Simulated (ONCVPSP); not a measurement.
## Building the ONCV potential for Mg (PBE, scalar-relativistic).

Input for ONCVPSP 4.0.1:

```
# ATOM AND REFERENCE CONFIGURATION
# atsym  z   nc   nv     iexc    psfile
  Mg 12.00    3    1        4      upf
#
#   n    l    f
    1    0    2.00
    2    0    2.00
    2    1    6.00
    3    0    2.00
#
# PSEUDOPOTENTIAL AND OPTIMIZATION
# lmax
    1
#
#   l,   rc,      ep,       ncon, nbas, qcut
    0    1.85    0.00    4    8    3.60
    1    1.75    0.24    3    7    4.90
#
# LOCAL POTENTIAL
# lloc, lpopt,  rc(5),   dvloc0
    4    5    1.30    0.00
#
# VANDERBILT-KLEINMAN-BYLANDER PROJECTORs
# l, nproj, debl
    0    2    2.70
    1    2    2.60
#
# MODEL CORE CHARGE
# icmod, fcfact, rcfact
    0    0.00    0.00
#
# LOG DERIVATIVE ANALYSIS
# epsh1, epsh2, depsh
   -2.00    5.00    0.02
#
# OUTPUT GRID
# rlmax, drl
    6.00    0.01
#
# TEST CONFIGURATIONS
# ncnf
    4
# nvcnf
#   n    l    f
    1
    3    0    1.00
#
    1
    3    0    1.50
#
    2
    3    0    1.00
    3    1    1.00
#
    2
    3    0    0.00
    3    1    1.00
#
```

Command:

```bash
oncvpsp.x < Mg.dat > Mg.out
```

The program printed (shortened: citation, most of the input echo, consistency checks and plot data are left out):

```
ONCVPSP  (Optimized Norm-Conservinng Vanderbilt PSeudopotential)
scalar-relativistic version 4.0.1

#   n    l    f        energy (Ha)
    1    0    2.00    -4.6291303E+01
    2    0    2.00    -2.9342667E+00
    2    1    6.00    -1.7130252E+00
    3    0    2.00    -1.7292380E-01

Reference configufation results
  iterations    25
  all-electron total energy (Ha)   -2.00279817D+02

Begin loop to  construct optimized pseudo wave functions
and semi-local pseudopoentials for all angular momenta

   Wellstate for l =  0  n =  5
     eigenvalue =   2.5271
     asymptotic potential =   3.0271
     half-point radius =  3.7051

Calculating optimized projector #   1

 for l=   0

    Fraction of norm inside rc  0.130176
    Optimizing pswf for qcut=   3.60 a_B^-1,  ecut=   6.47 Ha
    Residual kinetic energy error=  6.10D-05 Ha

    Energy error per electron        Cutoff
         Ha          eV             Ha
         0.01000     0.27211        2.06
         0.00100     0.02721        3.73
         0.00010     0.00272        5.67
         0.00001     0.00027       46.05

Calculating optimized projector #   2

 for l=   0

    Fraction of norm inside rc  0.131734
    Optimizing pswf for qcut=   3.60 a_B^-1,  ecut=   6.47 Ha
    Residual kinetic energy error=  1.72D-02 Ha

    Energy error per electron        Cutoff
         Ha          eV             Ha
         0.01000     0.27211       11.42
         0.00100     0.02721       62.48
         0.00010     0.00272       73.49
         0.00001     0.00027       97.89

   Wellstate for l =  1  n =  3
     eigenvalue =   0.2400
     asymptotic potential =   0.7400
     half-point radius =  3.1248

   Wellstate for l =  1  n =  5
     eigenvalue =   2.8400
     asymptotic potential =   3.3400
     half-point radius =  3.6326

Calculating optimized projector #   1

 for l=   1

    Fraction of norm inside rc  0.170522
    Optimizing pswf for qcut=   4.89 a_B^-1,  ecut=  11.97 Ha
    Residual kinetic energy error=  4.21D-04 Ha

    Energy error per electron        Cutoff
         Ha          eV             Ha
         0.01000     0.27211        1.75
         0.00100     0.02721        9.93
         0.00010     0.00272       48.15
         0.00001     0.00027       95.26

Calculating optimized projector #   2

 for l=   1

    Fraction of norm inside rc  0.144385
    Optimizing pswf for qcut=   4.89 a_B^-1,  ecut=  11.97 Ha
    Residual kinetic energy error=  5.97D-02 Ha

    Energy error per electron        Cutoff
         Ha          eV             Ha
         0.01000     0.27211       58.53
         0.00100     0.02721       94.46

Construct Vanderbilt / Kleinmman-Bylander projectors

B matrix Hermiticity error, ll=   0
   1   2   -7.3207E-05

  Orthonormal projector coefficients  6.7562E+00  1.2867E+00

B matrix Hermiticity error, ll=   1
   1   2   -9.3447E-05

  Orthonormal projector coefficients  1.5242E+01  1.1757E+00

Pseudoatom total energy   -0.827011

Diagnostic tests using Vanderbilt-Kleinman-Bylander pseudopotentials
  1 or more projectors used as specified by nproj input data

   l    rcore       rmatch      e in        delta e   norm test  slope test

   0   1.8517240   1.9079464  -0.1729238   0.0000002   1.0000092   1.0000072
   0   1.8517240   1.9079464   2.5270762  -0.0000002   1.0002527   1.0002527

   1   1.7546659   1.8079414   0.2400000  -0.0003403   0.9995985   0.9995985
   1   1.7546659   1.8079414   2.8400000   0.0008660   1.0006025   1.0006025

 Testing for bound ghosts
   n   l    E NL Schr. Eq   E Basis Diag.   E Cutoff

   1   0       -0.172924       -0.142753     75.66

   2   1       -0.049097        0.050766     71.21

 Testing for highly-localized positive-energy ghosts
       l    <radius>/rc     E Basis Diag.   E Cutoff

       0        0.448892        3.455938     75.66  WARNING - GHOST(+)

Test configuration 0

   n   l     f        eae           eps        diff
   1   0  2.0000  -46.29130288
   2   0  2.0000   -2.93426666
   2   1  6.0000   -1.71302518
   3   0  2.0000   -0.17292380   -0.17292364    1.60D-07

    Total energies and differences
      AE_ref= -2.00279817D+02  AE_tst= -2.00279817D+02  dif=  0.00D+00
      PS_ref= -8.27011003D-01  PS_tst= -8.27011003D-01  dif=  3.55D-15
      PSP excitation error= -3.55D-15

Test configuration 1

   n   l     f        eae           eps        diff
   1   0  2.0000  -46.63013699
   2   0  2.0000   -3.26756754
   2   1  6.0000   -2.04605563
   3   0  1.0000   -0.41813532   -0.41662911    1.51D-03

    Total energies and differences
      AE_ref= -2.00279817D+02  AE_tst= -1.99987287D+02  dif=  2.93D-01
      PS_ref= -8.27011003D-01  PS_tst= -5.34793030D-01  dif=  2.92D-01
      PSP excitation error=  3.12D-04

Test configuration 2

   n   l     f        eae           eps        diff
   1   0  2.0000  -46.45005748
   2   0  2.0000   -3.09087706
   2   1  6.0000   -1.86953323
   3   0  1.5000   -0.29104377   -0.29091837    1.25D-04

    Total energies and differences
      AE_ref= -2.00279817D+02  AE_tst= -2.00164272D+02  dif=  1.16D-01
      PS_ref= -8.27011003D-01  PS_tst= -7.11475849D-01  dif=  1.16D-01
      PSP excitation error=  9.22D-06

Test configuration 3

   n   l     f        eae           eps        diff
   1   0  2.0000  -46.36912626
   2   0  2.0000   -3.01051320
   2   1  6.0000   -1.78881336
   3   0  1.0000   -0.20841368   -0.20734957    1.06D-03
   3   1  1.0000   -0.07609841   -0.07635227   -2.54D-04

    Total energies and differences
      AE_ref= -2.00279817D+02  AE_tst= -2.00151513D+02  dif=  1.28D-01
      PS_ref= -8.27011003D-01  PS_tst= -6.99381758D-01  dif=  1.28D-01
      PSP excitation error=  6.75D-04

Test configuration 4

psatom: WARNING lschvkbb convergence error n,l,iter=   2   1   2
ea(ii),et,emin,emax -4.736088E-01 -4.262479E-01 -4.262479E-01 -4.262479E-01
run_config: WARNING for fully non-local PS atom, stg. 2
 WARNING no output for configuration 5
```

The run took about 2.9 s on one core of a shared server CPU.
